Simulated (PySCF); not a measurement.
**XPS shifts beside NMR shieldings**

Compound: C8H11P.
SMILES with atom numbers: `[CH:1]#[C:2][CH2:3][P@@:4]1(=[CH2:5])[CH:6]=[C:7]1[CH2:8][CH3:9]`

Cartesian coordinates in Å at the PBE0-D3(BJ)/def2-SVP level; atoms count from 1:
```
atom  x, y, z in Å
C1     1.6996   -2.4303   -0.7267
C2     1.9821   -1.2525   -0.7336
C3     2.2795    0.1642   -0.7362
P4     0.8414    1.2184   -0.2670
C5     1.3780    2.7418    0.1156
C6    -0.6731    0.7739   -1.0140
C7    -0.5686    0.2163    0.2077
C8    -1.3905   -0.5749    1.1511
C9    -2.7656   -0.9416    0.6153
H10    1.4639   -3.4782   -0.7296
H11    2.6189    0.5048   -1.7280
H12    3.0843    0.4050   -0.0218
H13    0.6658    3.5519    0.2741
H14    2.3902    2.8383    0.5115
H15   -1.4094    0.8672   -1.8189
H16   -0.8133   -1.4765    1.4196
H17   -1.4697    0.0018    2.0895
H18   -3.3521   -0.0408    0.3774
H19   -3.3350   -1.5306    1.3494
H20   -2.6829   -1.5390   -0.3057
```

Binding energies: delta-SCF UKS SCAN, pcX-2 on the ionised atom, pcseg-1 elsewhere, spin-free X2C in PySCF 2.14.0. Shieldings: GIAO KT2/pcSseg-1, non-relativistic, same geometry.

```csv
atom,C 1s (eV)
C1,290.16
C2,290.75
C3,291.45
C5,288.27
C6,290.11
C7,290.29
C8,290.91
C9,290.72
```

Task: What are the absolute isotropic shieldings of these atoms?

Result: 
```tsv
atom	environment	C 1s (eV)	isotropic shielding (ppm)
C5	carbon bonded to P and 2 H	288.27	188.0
C6	alkene CH carbon	290.11	61.9
C1	terminal alkyne carbon	290.16	113.1
C7	fully substituted alkene carbon	290.29	-4.7
C9	methyl carbon	290.72	173.3
C2	alkyne carbon	290.75	110.0
C8	allylic carbon	290.91	155.8
C3	sp3 carbon bound to phosphorus	291.45	160.2
```

Task: Among the listed atoms, is the one with the highest binding energy also the least shielded?

Result: No. The highest binding energy is at C3 (291.45 eV, shielding 160.2 ppm), the lowest shielding at C7 (-4.7 ppm, 290.29 eV).

Over these 8 sites the two quantities correlate at r = -0.09. By binding energy: C5 < C6 < C1 < C7 < C9 ≈ C2 < C8 < C3. By shielding: C7 < C6 < C2 < C1 < C8 < C3 < C9 < C5.

The unrestricted hole states depart most from a pure doublet (⟨S²⟩ = 0.75; over 0.85 named) for C 1s of C2 (0.95) and C 1s of C7 (0.88), which makes these values less certain. One conformer (not necessarily the lowest) at the PBE0-D3(BJ)/def2-SVP geometry, without solvent, vibrations or thermal averaging.

Timing: of two timed runs behind this (inputs of 20 atoms), the shorter took 47 s of wall time and the longer 3 min, on one thread of Arm Neoverse V2. Of these: KT2/pcSseg-1 NMR shielding, 47 s. The hosts were shared with other jobs.
